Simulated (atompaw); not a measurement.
# Plane-wave convergence, PAW (atompaw) potential for Tc

```
Element                 : technetium
Generator               : atompaw 4.2.0.5
Type                    : PAW
Functional              : LDA (PW92)
Relativity              : scalar-relativistic
Frozen core             : [Ar] 3d10 4s2
Valence charge          : 13
Reference configuration : 4p6 4d5 5s2 5p0
Partial waves           : 5s (bound): rc 3.00 bohr; 5s channel at 0.4 Ry: rc 3.00 bohr; 4p (bound): rc 1.60 bohr; 5p (bound, empty): rc 2.00 bohr; 4d (bound): rc 3.00 bohr; 4d channel at 0.1 Ry: rc 3.00 bohr
Local potential         : bessel scheme, radius 2.80 bohr
Core correction         : smooth core density matched at 1.85 bohr
Augmentation charge     : besselshape compensation charge, radius 2.60 bohr; PAW radius 3.00 bohr; waves and projectors: custom rrkj gramschmidtortho
```

The pseudo-atom Hamiltonian at the reference potential is diagonalised in spherical Bessel functions j_l(qr) that vanish at 20 bohr, with q² up to the cutoff. All-electron valence levels (Ry): 5s -0.3865, 4p -3.3369, 5p -0.1118, 4d -0.5007.

Problem. How do the lowest levels (Ry) of each channel move with the cutoff, and are there ghosts?

Solution.

```tsv
cutoff (Ry)	s #1	s #2	p #1	p #2	d #1	d #2	f #1	Σ f·Δε (mRy)
8	-0.3865	0.0065	-3.0104	-0.0526	-0.4958	0.0598	0.1099	1982.8
10	-0.3866	0.0065	-3.1323	-0.0576	-0.4996	0.0595	0.1099	1232.2
15	-0.3866	0.0065	-3.2604	-0.0684	-0.5005	0.0588	0.1099	459.7
18	-0.3866	0.0065	-3.2862	-0.0749	-0.5006	0.0585	0.1099	304.2
25	-0.3866	0.0065	-3.3283	-0.1010	-0.5006	0.0585	0.1099	51.5
30	-0.3866	0.0065	-3.3354	-0.1100	-0.5007	0.0585	0.1099	8.6
35	-0.3866	0.0065	-3.3362	-0.1114	-0.5007	0.0585	0.1099	4.2
45	-0.3866	0.0065	-3.3364	-0.1115	-0.5007	0.0585	0.1099	2.6
50	-0.3866	0.0065	-3.3366	-0.1117	-0.5007	0.0585	0.1099	1.4
60	-0.3866	0.0065	-3.3368	-0.1117	-0.5007	0.0585	0.1099	0.4
70	-0.3866	0.0065	-3.3368	-0.1118	-0.5007	0.0585	0.1099	0.4
400	-0.3866	0.0065	-3.3369	-0.1118	-0.5007	0.0585	0.1099	0.0
```

Result: no extra level below or beside the all-electron valence levels (s, p, d, f tested); 10 mRy is reached at 30 Ry and 1 mRy at 55 Ry.

Cost: the atompaw run behind this took 4.4 s of wall time on one thread (processor not recorded).
